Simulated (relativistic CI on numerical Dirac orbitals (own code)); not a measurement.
Calculated levels, Db XCVIII

These numbers are calculated, not measured: Dirac-Coulomb-Breit CI, separate exchange-only KLI orbitals for each configuration, model QED, unscaled Slater integrals (own radial code, finite nucleus).

CI space (outside the closed core 1s2): 2s²2p⁴, 2s2p⁵, 2p⁶, 2s²2p³3s, 2s²2p³3p, 2s²2p³3d, 2p⁵3s, 2p⁵3p, 2s2p⁴3s, 2p⁵3d, 2s2p⁴3p, 2s²2p³4s, 2s2p⁴3d, 2s²2p³4p, 2s²2p³4d, 2s²2p³4f, 2s²2p²3s², 2s²2p²3s3p, 2s²2p³5s, 2s²2p²3s3d, 2s²2p³5p, 2s²2p²3p², 2s²2p³5d, 2s²2p³5f, 2s²2p³5g, 2s²2p²3p3d, 2s2p³3s², 2s²2p²3d², 2s2p⁴4s, 2s2p⁴4p, 2s2p⁴4d, 2s2p³3s3p, 2s2p⁴4f, 2s2p³3s3d, 2s2p³3p², 2s2p³3p3d. Levels of other configurations are missing.

The lowest level is 2s²2p⁴ ³P2, with 67 % of that term; Hund's rules for 2s²2p⁴ give ³P with J = 2, in agreement.

```csv
No.,Configuration,Term,J,E (eV),%,Next component (%),Landé g
1,2s²2p⁴,³P,2,0.0,67,33 ¹D,1.261
2,2s²2p⁴,¹S,0,106.5,66,34 ³P,
3,2s²2p⁴,³P,1,7780.9,100,,1.436
4,2s²2p⁴,¹D,2,7793.7,67,33 ³P,1.079
5,2s2p⁵,³P°,2,8500.5,100,,1.416
6,2s2p⁵,¹P°,1,8647.4,66,34 ³P°,1.107
7,2s²2p⁴,³P,0,15668.9,66,34 ¹S,
8,2s2p⁵,³P°,0,16321.9,100,,
9,2s2p⁵,³P°,1,16365.2,66,34 ¹P°,1.212
10,2s²2p³3s,³P°,2,16874.4,50,23 ⁵S°,1.436
11,2s²2p³3s,¹P°,1,16890.0,33,28 ³D°,1.088
12,2s²2p³3p,³D,2,17091.7,26,22 ¹D,1.102
13,2s²2p³3p,³P,1,17093.4,33,19 ⁵P,1.420
14,2p⁶,¹S,0,17214.2,100,,
15,2s²2p³3p,³D,3,19342.4,51,23 ⁵P,1.282
16,2s²2p³3p,³P,1,19344.6,34,29 ¹P,1.285
17,2s²2p³3p,³P,2,19392.7,46,22 ¹D,1.280
18,2s²2p³3p,³P,0,19438.6,68,32 ¹S,
19,2s²2p³3d,³D°,2,19525.2,33,28 ³F°,1.008
20,2s²2p³3d,³F°,3,19534.9,27,23 ¹F°,1.020
21,2s²2p³3d,³D°,1,19543.9,37,27 ³P°,1.022
22,2s²2p³3d,³P°,0,19557.7,66,23 ⁵D°,
23,2s²2p³3d,³F°,4,19990.8,52,23 ⁵D°,1.205
24,2s²2p³3d,³D°,2,20010.0,34,28 ³P°,1.185
25,2s²2p³3d,³D°,3,20030.6,49,21 ¹F°,1.191
26,2s²2p³3d,¹P°,1,20055.2,31,30 ³D°,1.096
27,2s²2p³3s,⁵S°,2,24647.8,54,36 ³D°,1.544
28,2s²2p³3s,³D°,3,24664.4,100,,1.256
29,2s²2p³3s,³S°,1,24667.8,56,44 ³D°,1.261
30,2s²2p³3s,¹D°,2,24682.2,68,31 ³D°,0.971
31,2s²2p³3s,³P°,0,24771.1,100,,
32,2s²2p³3s,³P°,1,24773.2,67,33 ¹P°,1.251
33,2s²2p³3p,⁵P,1,24854.3,46,22 ³D,1.596
34,2s²2p³3p,³F,2,24859.0,33,29 ³P,1.149
35,2s²2p³3p,³F,3,24867.8,44,33 ¹F,1.034
36,2s²2p³3p,³P,2,24965.2,48,22 ¹D,1.256
37,2s²2p³3p,³D,1,24969.8,74,22 ¹P,0.584
38,2s²2p³3p,³P,0,25071.9,66,34 ¹S,
39,2s²2p³4s,³P°,2,25173.2,50,23 ⁵S°,1.440
40,2s²2p³4s,¹P°,1,25178.2,33,28 ³D°,1.083
41,2s²2p³4p,³D,2,25259.9,26,22 ¹D,1.110
42,2s²2p³4p,³P,1,25260.7,33,19 ⁵P,1.413
43,2s2p⁴3s,⁵P,3,25272.0,68,32 ³D,1.481
44,2s2p⁴3s,³P,2,25329.1,56,19 ³D,1.311
45,2s2p⁴3s,³S,1,25462.1,66,19 ⁵P,1.922
46,2s2p⁴3s,¹P,1,25477.0,37,34 ³D,0.932
47,2s2p⁴3s,³P,2,25494.7,59,20 ¹D,1.317
48,2s2p⁴3p,³D°,3,25497.0,41,23 ⁵D°,1.260
49,2s2p⁴3p,⁵P°,2,25502.6,28,26 ³P°,1.517
50,2s2p⁴3s,¹S,0,25536.3,66,34 ³P,
51,2s2p⁴3p,³P°,1,25680.2,50,25 ¹P°,1.256
52,2s2p⁴3p,³D°,2,25685.0,31,25 ³F°,1.004
53,2s2p⁴3p,³P°,1,25685.0,33,23 ³D°,1.264
54,2s2p⁴3p,³P°,0,25685.8,77,19 ⁵D°,
55,2s²2p³4p,³D,3,26185.5,51,23 ⁵P,1.289
56,2s²2p³4p,³P,1,26187.1,34,29 ¹P,1.291
57,2s²2p³4p,³P,2,26203.1,46,22 ¹D,1.287
58,2s²2p³4p,³P,0,26220.8,67,33 ¹S,
59,2s²2p³4d,³D°,2,26254.4,33,28 ³F°,1.016
60,2s²2p³4d,³F°,3,26257.8,27,24 ¹F°,1.026
61,2s²2p³4d,³D°,1,26261.0,37,27 ³P°,1.027
62,2s²2p³4d,³P°,0,26266.3,66,23 ⁵D°,
63,2s²2p³4d,³F°,4,26454.6,52,23 ⁵D°,1.213
64,2s²2p³4d,³D°,2,26461.2,34,28 ³P°,1.195
65,2s²2p³4d,³D°,3,26468.4,49,20 ¹F°,1.201
66,2s²2p³4d,¹P°,1,26478.1,31,30 ³D°,1.119
67,2s²2p³4f,³F,3,26488.5,33,31 ³G,0.961
68,2s²2p³4f,³G,4,26491.7,27,25 ¹G,1.000
69,2s²2p³4f,³F,2,26492.1,44,21 ³D,0.873
70,2s²2p³4f,³D,1,26497.7,61,23 ⁵F,0.524
```

Energies count from the lowest computed level; ° marks odd parity.

The mean weight of the leading LS term, summed over parents, in these 70 levels is 52 %, and that of the leading jj configuration (from the same eigenvectors) 100 %, so jj coupling describes them better and the LS labels are nominal.

At this charge energies of transitions that change n are usually good to better than 1 %, and those within a shell (Δn = 0) to a few per cent.

LS names give the leading component of a level, which can be under half, so a name can repeat, a term be missing and a line seem to break the LS rules.

Run time: the calculation behind this needed 4.9 s on one thread (processor not recorded).
